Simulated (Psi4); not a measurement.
The aim was a calculation of H$_{4}$Sn, singlet, at a GFN2-xTB geometry (such geometries of metal compounds can be far from the true shape) (all electrons, no relativity) with R2SCAN/STO-3G (Psi4).

The Psi4 input:
```
memory 2 GB

molecule mol {
0 1
Sn    0.000000   -0.000000   -0.000000
H    -1.092443    1.126904   -0.470603
H     0.231785   -1.076256   -1.213574
H    -0.560183   -0.783687    1.325459
H     1.420841    0.733038    0.358718

set {
  basis sto-3g
  reference rks
  scf_type pk
}

energy('r2scan')
print_variables()
```

The log (banner, timings and long lists left out):

```
Traceback (most recent call last):
  File "psi4", line 375, in <module>

  File "<string>", line 15
SyntaxError: '{' was never closed

!--------------------------------!
!                                !
!  '{' was never closed          !
!                                !
!--------------------------------!
```

Question: What went wrong, and how is it mended?

Answer: The molecule block isn't closed. The program stops before any SCF cycle: `SyntaxError: '{' was never closed`. Mend: close it with }.
```diff
+}
```
The mended run converges to -5967.89650 Eh.
